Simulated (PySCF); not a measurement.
Isomers of C8H8F2, one GFN2-xTB conformer each. Single-point energies are computed at PBE0/pcSseg-1 (PySCF, gas phase, no added dispersion term), electronic only.

| SMILES | GFN2-xTB relative energy (kcal/mol) |
| --- | --- |
| C[C@@]12C=C(F)[C@@H](C=C1F)C2 | 28.2 |
| CC(F)(F)c1ccccc1 | 0.0 |
| FC(F)C1=CC2(C=C1)CC2 | 29.8 |

Conformers: `[CH3:1][C:2]([F:3])([F:4])[c:5]1[cH:6][cH:7][cH:8][cH:9][cH:10]1` with C1–C2–C5–C6 89°; `[F:1][CH:2]([F:3])[C:4]1=[CH:5][C:6]2([CH:7]=[CH:8]1)[CH2:9][CH2:10]2` with F1–C2–C4–C5 -8°.

Q: What does PBE0/pcSseg-1 give for the same structures?

A: 
| SMILES | PBE0/pcSseg-1 E (Eh) | PBE0/pcSseg-1 (kcal/mol) | GFN2-xTB (kcal/mol) | point group |
| --- | --- | --- | --- | --- |
| CC(F)(F)c1ccccc1 | -508.75368 | 0.0 | 0.0 | Cs |
| FC(F)C1=CC2(C=C1)CC2 | -508.68129 | 45.4 | 29.8 | C1 |
| C[C@@]12C=C(F)[C@@H](C=C1F)C2 | -508.66269 | 57.1 | 28.2 | C1 |

Both levels put the same isomer lowest; measured from each level's own lowest isomer, the values differ by up to 28.9 kcal/mol (C[C@@]12C=C(F)[C@@H](C=C1F)C2: 28.2 against 57.1). As drawn, the lowest has an aromatic ring and two fluorines on one carbon, which the highest lacks; the highest has a C=C bond outside aromatic rings and a quaternary carbon, which the lowest lacks.

Q: Which frontier levels, dipoles and rotational constants go with these structures?

A: 
```tsv
SMILES	HOMO (eV, PBE0/pcSseg-1)	LUMO (eV)	dipole (D)	A, B, C (MHz)
CC(F)(F)c1ccccc1	-7.60	-0.59	2.48	2740, 949.7, 821.9
FC(F)C1=CC2(C=C1)CC2	-6.59	-1.00	3.29	3119, 784.2, 693.3
C[C@@]12C=C(F)[C@@H](C=C1F)C2	-6.49	-0.33	1.54	2248, 1169, 1023
```

Cost: 3 timed runs behind this (PBE0/pcSseg-1 NMR shielding; inputs of 18 atoms) needed 35 to 76 s of wall time each, on one thread of Arm Neoverse N1 (where recorded). Some hosts were shared with other jobs.
